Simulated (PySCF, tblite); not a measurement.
Isomers of C6H12N (doublet state). Computed with GFN2-xTB (tblite): harmonic, unscaled wavenumbers at the GFN2-xTB geometry, gas phase. The method is semi-empirical: single wavenumbers can be off by several per cent or more. One conformer each. Open shells enter through the occupations alone, without spin polarisation, and single modes of such species can be off by tens of per cent.

Electronic energies: B3LYP/pcH-1 single points on the GFN2-xTB geometries (PySCF, gas phase).

```tsv
SMILES	electronic energy, lowest = 0 (kJ/mol)
C=C([CH]CN)CC	16.8
C[C@@H]1[CH][C@H](CN)C1	104.1
[CH]1CCCCCN1	0.0
[CH2][C@H](C=C)CNC	115.7
C=N[C@@H](C)[CH]CC	72.2
[CH]1CCCCNC1	34.5
C=N[C@H](C)C[CH]C	66.5
CCN1[CH]C[C@@H]1C	85.5
```

Problem. How do GFN2-xTB zero-point energies change the relative energies?

Solution. 
```tsv
SMILES	ZPE (kJ/mol)	of it from modes above 1550 cm⁻¹	electronic (kJ/mol)	with ZPE, lowest = 0 (kJ/mol)	lowest mode (cm⁻¹)	rings
[CH]1CCCCCN1	446.9	215.4	0.0	0.0	113	1
C=C([CH]CN)CC	434.2	230.7	16.8	4.1	7	0
[CH]1CCCCNC1	445.3	214.2	34.5	32.9	65	1
C=N[C@H](C)C[CH]C	428.4	224.2	66.5	48.0	46	0
C=N[C@@H](C)[CH]CC	429.7	225.0	72.2	55.0	39	0
CCN1[CH]C[C@@H]1C	438.5	215.0	85.5	77.1	63	1
C[C@@H]1[CH][C@H](CN)C1	437.1	228.0	104.1	94.3	53	1
[CH2][C@H](C=C)CNC	428.7	228.1	115.7	97.5	56	0
```

The zero-point energies span 18.5 kJ/mol, from `C=N[C@H](C)C[CH]C` to `[CH]1CCCCCN1`. The order is unchanged.

Problem. And how do the electronic energies of GFN2-xTB itself compare?

Solution. `[CH]1CCCCCN1` 0.0; `C=C([CH]CN)CC` 88.0; `[CH]1CCCCNC1` 31.1; `C=N[C@H](C)C[CH]C` 113.5; `C=N[C@@H](C)[CH]CC` 114.9; `CCN1[CH]C[C@@H]1C` 44.5; `C[C@@H]1[CH][C@H](CN)C1` 116.4; `[CH2][C@H](C=C)CNC` 177.9 kJ/mol, lowest = 0. Against the energies above, taken from the same isomer `[CH]1CCCCCN1`, the largest difference is 71.2 kJ/mol.

Problem. What do entropy and thermal enthalpy add at 298.15 K and 1 bar (rigid rotor, harmonic oscillator, one conformer each)?

Solution. 
```
                 SMILES  point group  symmetry number  S (J/(mol K))  H − H(0) (kJ/mol)  ZPE + H − H(0) − TS (kJ/mol)
           [CH]1CCCCCN1           C1                1          348.1              21.41                         364.5
           [CH]1CCCCNC1           C1                1          350.8              21.34                         362.0
      C=N[C@H](C)C[CH]C           C1                1          409.1              27.77                         334.2
     C=N[C@@H](C)[CH]CC           C1                1          404.6              27.47                         336.6
      CCN1[CH]C[C@@H]1C           C1                1          375.8              24.50                         350.9
C[C@@H]1[CH][C@H](CN)C1           C1                1          382.7              25.23                         348.2
     [CH2][C@H](C=C)CNC           C1                1          400.7              27.60                         336.9
```

S holds R ln(2S + 1) for the spin.

Not tabulated: `C=C([CH]CN)CC` (lowest mode only 7 cm⁻¹).

Wall times with 19 atoms in the input: PySCF (8 runs), 63 s to 2 min each. They ran on one thread of various Arm Neoverse and Intel Xeon processors. The hosts were shared with other jobs, which can slow a run.
